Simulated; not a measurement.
Correlation energies of CH₅AlO₂Si (`[OH][Al]1[CH2][SiH]1O`) by basis set

```xyz
10

O     0.430    0.395   -2.991
Al    0.110    0.098   -1.358
C     1.122   -0.053    0.302
Si   -0.694   -0.318    0.779
O    -1.385    0.561    1.995
H    -0.238    0.599   -3.643
H     1.342    1.030    0.384
H     1.952   -0.609    0.737
H    -0.922   -1.771    1.047
H    -1.717    0.068    2.748
```

The species carries charge 0 and has multiplicity 1. The geometry is a stationary point of PBE0-D4/def2-TZVP. It is one conformer, not always the lowest. Frozen core, restricted reference, the Gaussian-basis code of the program. CBS rows extrapolate triple and quadruple zeta; past MP2 they add the triple-zeta difference.

```
     basis     HF (Eh)  MP2 corr.  CCSD corr.       (T)  CCSD(T) total
  def2-SVP  -721.07412   -0.66696    -0.70526  -0.01952     -721.79890
def2-TZVPP  -721.50994   -0.84562    -0.87500  -0.03525     -722.42019
def2-QZVPP  -721.53523   -0.91096           –         –              –
 CBS(def2)  -721.53871   -0.95936    -0.98874     as TZ     -722.56270
```

Wall-clock times of runs on this molecule (10 atoms): PBE0-D4/def2-SVP single point, 0.65 s; CCSD(T)/def2-SVP single point, 1.9 s; PBE0-D4/def2-TZVP relaxation, 18 s; PBE0-D4/def2-TZVP vibrational analysis, 73 s. They ran on 4 threads of Intel Xeon 6975P-C. The hosts were shared, so the times are rough. The program was a development build.
